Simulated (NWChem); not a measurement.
|  | SMILES | formula | geometry optimised at |
|---|---|---|---|
| A | [OH][GeH] | GeH2O, singlet | PBE0/def2-SVP |
| B | [Ge]=[S] | GeS, singlet | PBE0/def2-SVP |
| C | [Ge]=[Te] | GeTe, singlet | PBE0/def2-SVP |
| D | [O]=[Ge] | GeO, singlet | PBE0/def2-SVP |

Rank by lowest singlet excitation energy, lowest first, as NWChem gives it at B3LYP/def2-SVPD, TDA; def2 core potentials past Kr.

C (2.84 eV), A (3.41 eV), B (3.78 eV), D (4.75 eV)
